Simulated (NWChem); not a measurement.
AlH₄SCl; SMILES of its parts S.[Cl][AlH2]

```xyz
7

Al    -1.0797    -0.2893     0.0000
H     -1.7927    -0.0481     1.4095
H     -1.7927    -0.0481    -1.4095
Cl     0.5614    -1.6888     0.0000
S      0.3551     1.8578     0.0000
H      1.1978     1.4213     0.9802
H      1.1978     1.4213    -0.9802
```
Atoms are numbered in this order, from 1.

Program: NWChem. Coordinates come from a PBE-D3(BJ)/def2-SVP optimisation. Total energies compare along this basis series because the functional is fixed.

| level | basis functions | energy (Ha) | highest occupied level (eV) | orbital gap (eV) | dipole (D) |
|---|---|---|---|---|---|
| B3LYP/cc-pVDZ | 74 | -1103.3467 | ? | ? | ? |
| B3LYP/aug-cc-pVDZ | 117 | -1103.3552 | -7.76 | 6.57 | 3.64 |
| B3LYP/cc-pVTZ | 158 | -1103.3999 | -7.74 | 6.70 | 3.69 |
| B3LYP/aug-cc-pVTZ | 242 | -1103.4019 | -7.78 | 6.59 | 3.64 |

Q: What belongs in the gaps?

A: 
- B3LYP/cc-pVDZ, highest occupied level (eV): -7.60
- B3LYP/cc-pVDZ, orbital gap (eV): 6.83
- B3LYP/cc-pVDZ, dipole (D): 3.79
